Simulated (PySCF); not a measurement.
The aim was a calculation of C2H8Al2O2S (SMILES [CH3][Al]([CH3])[S][Al]([OH])[OH]), singlet, at the geometry of the source list with CASSCF(6,4)/STO-3G run with PySCF.

Here is a job for PySCF.
```python
from pyscf import gto, scf, mcscf
import numpy

mol = gto.Mole()
mol.atom = '''
    Al   -1.02930000   -0.11750000   -0.29210000
    C    -0.74850000    1.15300000    1.22040000
    C    -2.74220000   -0.86800000   -0.95940000
    S     0.64420000   -0.82260000   -1.54800000
    Al    2.38510000   -0.27830000   -0.32750000
    O     2.59040000   -1.05460000    1.10840000
    O     3.44930000    0.82540000   -0.92760000
    H     0.31690000    1.34350000    1.41410000
    H    -1.21940000    2.12520000    1.03760000
    H    -1.18410000    0.77970000    2.15290000
    H    -2.95900000   -1.86600000   -0.56610000
    H    -3.59830000   -0.23720000   -0.70310000
    H    -2.71870000   -0.96510000   -2.04990000
    H     2.90360000   -1.47700000    1.89420000
    H     3.90990000    1.45940000   -1.45390000
'''
mol.basis = 'sto-3g'
mol.verbose = 4
mol.build()

mf = scf.RHF(mol)
mf.kernel()
mc = mcscf.CASSCF(mf, 4, 6)
mc.fix_spin_(ss=0.0)
mc.max_cycle_macro = 1
mc.kernel()
occ = numpy.linalg.eigvalsh(mc.fcisolver.make_rdm1(mc.ci, mc.ncas, mc.nelecas))[::-1]
ss = mc.fcisolver.spin_square(mc.ci, mc.ncas, mc.nelecas)[0]
print('natural occupations', occ.round(4), ' <S^2>', round(ss, 4))
```

The log (banner, timings and long lists left out):

```
******** <class 'pyscf.mcscf.mc1step.CASSCF'> ********
CAS (3e+3e, 4o), ncore = 36, nvir = 15
max_cycle_macro = 1
max_cycle_micro = 4
conv_tol = 1e-07
conv_tol_grad = None
orbital rotation max_stepsize = 0.02
orbital rotation threshold for CI restart = 0.01
augmented hessian ah_max_cycle = 30
augmented hessian ah_conv_tol = 1e-12
augmented hessian ah_linear dependence = 1e-14
augmented hessian ah_level shift = 1e-08
augmented hessian ah_start_tol = 2.5
augmented hessian ah_start_cycle = 3
augmented hessian ah_grad_trust_region = 3
kf_trust_region = 3
kf_interval = 4
ci_response_space = 4
ci_grad_trust_region = 3
with_dep4 0
natorb = False
canonicalization = True
sorting_mo_energy = False
ao2mo_level = 2
internal_rotation = False
******** <class 'pyscf.fci.addons.SpinPenaltyFCISolver'> ********
max. cycles = 50
conv_tol = 1e-08
davidson only = True
linear dependence = 1e-12
level shift = 0.001
max iter space = 12
nroots = 1
pspace_size = 400
spin = None
CASCI E = -1098.49819125305  S^2 = 0.0000000
Set conv_tol_grad to 0.000316228
macro iter   1 ( 12 JK    3 micro), CASSCF E = -1098.49832701400  dE = -1.35760944e-04  S^2 = 0.0000000
               |grad[o]|=0.00197  |grad[c]|=0.00605  |ddm|=0.00476  |maxRot[o]|=0.0883
1-step CASSCF not converged,   1 macro ( 12 JK   3 micro) steps
CASSCF canonicalization
Density matrix diagonal elements [1.99990995e+00 1.99977463e+00 1.99914283e+00 1.17259924e-03]
CASSCF energy = -1098.49832701400
CASCI E = -1098.49832701400  E(CI) = -6.63546010497612  S^2 = 0.0000000
natural occupations [2.0000e+00 1.9999e+00 1.9990e+00 1.1000e-03]  <S^2> 0.0
```

**Question.** Find the mistake and give the fix.

**Answer.** max_cycle_macro is too small. The run doesn't converge: `1-step CASSCF not converged,   1 macro ( 12 JK   3 micro) steps`. Mend: leave the default.
```diff
 mc.fix_spin_(ss=0.0)
-mc.max_cycle_macro = 1
 mc.kernel()
```
The mended run converges to -1098.50909 Eh.
